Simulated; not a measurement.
All-electron atom: the bohrium ion Bh+ in [Rn] 5f14 6d4 7s2.

All-electron calculation, scalar-relativistic Kohn-Sham, LDA (Slater exchange, VWN5 correlation), spin-polarised, spherical densities, finite nucleus; open shells are filled with parallel spins first (spin-orbit coupling, left out, can overturn this in heavy ions); Fermi nuclear charge, rms radius 5.97 fm (estimated from 0.836 A^(1/3) + 0.57 fm); hard spherical wall at 10 bohr. Program: a radial shooting solver on a logarithmic mesh with Libxc functionals.

Energy parts (eV):
part                       energy
total                 -1128184.96
kinetic                1438247.94
electron-nucleus      -2957172.50
Hartree                 407221.15
exchange-correlation    -16481.55

Orbitals (lengths in bohr, moments of r in powers of bohr; r(max) is where P^2 peaks):
orbital,occ.,eigenvalue (eV),r(max)
1s up,1,-169751.9,0.005946
1s down,1,-169751.9,0.005946
2s up,1,-33802.73,0.03750
2s down,1,-33802.63,0.03750
2p up,3,-26215.21,0.03390
2p down,3,-26215.13,0.03390
3s up,1,-8942.866,0.1077
3s down,1,-8942.824,0.1077
3p up,3,-6903.329,0.1147
3p down,3,-6903.286,0.1147
3d up,5,-5538.039,0.09467
3d down,5,-5537.971,0.09467
4s up,1,-2487.265,0.2387
4s down,1,-2487.184,0.2387
4p up,3,-1825.717,0.2633
4p down,3,-1825.639,0.2633
4d up,5,-1305.893,0.2659
4d down,5,-1305.803,0.2659
4f up,7,-804.3722,0.2249
4f down,7,-804.2879,0.2249
5s up,1,-617.5572,0.4787
5s down,1,-617.3825,0.4787
5p up,3,-399.8557,0.5429
5p down,3,-399.6906,0.5429
5d up,5,-215.0537,0.6002
5d down,5,-214.8650,0.6002
5f up,7,-46.0074,0.6866
5f down,7,-45.5392,0.6860
6s up,1,-107.7403,0.9754
6s down,1,-106.8300,0.9733
6p up,3,-54.1106,1.190
6p down,3,-52.4908,1.183
6d up,4,-14.0813,1.637
6d down,0,-12.0271,1.628
6f up,0,0.4537,5.580
6f down,0,0.6798,5.826
7s up,1,-15.8875,2.339
7s down,1,-14.2036,2.379
7p up,0,-7.5150,3.247
7p down,0,-6.7018,3.394
7d up,0,-1.5719,5.414
7d down,0,-1.3303,5.598

The highest occupied level is 6d up at -14.081 eV. The pressure on the wall is 0.000463 GPa. The spin density at the nucleus is -3.25 e/bohr^3 (1s -0.71, 2s -4.89, 3s 1.45, 4s 1.87, 5s 0.15, 6s -96.74, 7s 95.63). The electron density at the nucleus is 2.554e+07 e/bohr^3 (large components only).

The calculation behind this took 0.38 s of wall time on one thread (processor not recorded).
